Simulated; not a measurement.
Pulling on the B1–H2 bond in CH5BO (SMILES BOC) (multiplicity 1 held, fragments rigid). Energies count from the point at 1.192 Å.
Geometry at that point (charge 0, multiplicity 1):
```xyz
8

B     -0.296     0.113     1.272
H     -1.184     0.527     1.952
H      0.697    -0.379     1.731
O     -0.447     0.218    -0.057
C      0.535    -0.236    -0.983
H      1.396    -0.665    -0.466
H      0.083    -0.987    -1.631
H      0.856     0.610    -1.592
```

R- and RO- levels are restricted; in cc, def2 and unpolarised 6-31G sets they are followed outwards from rest. Unrestricted levels (U-) break spin symmetry where that is lower. Active spaces are followed from a long bond inwards. Levels need not reach the same state.

Correlated levels freeze the cores.

Run with an electronic-structure code (Gaussian basis) for Hartree–Fock, density functionals and correlated methods. Each number belongs to the level named beside it.

```json
[
 {"level": "R-MP2/cc-pVDZ", "energy at R = 3.816 Å (eV)": "…"},
 {"level": "U-MP2/cc-pVDZ", "energy at R = 3.816 Å (eV)": "4.517"},
 {"level": "U-SCS-MP2/cc-pVDZ", "energy at R = 3.816 Å (eV)": "4.622"},
 {"level": "R-CCSD(T)/cc-pVDZ", "energy at R = 3.816 Å (eV)": "4.217"},
 {"level": "U-CCSD(T)/cc-pVDZ", "energy at R = 3.816 Å (eV)": "4.636"},
 {"level": "SC-NEVPT2 on CASSCF(2,2)/cc-pVDZ", "energy at R = 3.816 Å (eV)": "4.472"},
 {"level": "FIC-NEVPT4(SD) on CASSCF(2,2)/cc-pVDZ", "energy at R = 3.816 Å (eV)": "4.599"},
 {"level": "FIC-MRCISD on CASSCF(2,2)/cc-pVDZ", "energy at R = 3.816 Å (eV)": "4.546"},
 {"level": "FIC-MRCISD+Q on CASSCF(2,2)/cc-pVDZ", "energy at R = 3.816 Å (eV)": "4.612"}
]
```

Task: Complete the blanks.

Result: 
- R-MP2/cc-pVDZ, energy at R = 3.816 Å (eV): 6.169

At this length the closed-shell reference breaks down: R-CCSD(T) (4.217 eV) falls below the unrestricted and multireference values and R-MP2 ends far above them, and both are failures of the restricted methods, not the bond's true energy.

Doubts at one or more of the structures used: a restricted determinant that unrestricted orbitals would lower (R-MP2/cc-pVDZ, R-CCSD(T)/cc-pVDZ); a spin-contaminated determinant (U-MP2/cc-pVDZ, U-SCS-MP2/cc-pVDZ, U-CCSD(T)/cc-pVDZ); other coupled-cluster roots lie near (R-CCSD(T)/cc-pVDZ); T1 above 0.05 (R-CCSD(T)/cc-pVDZ).

The program is a code for electronic structure.
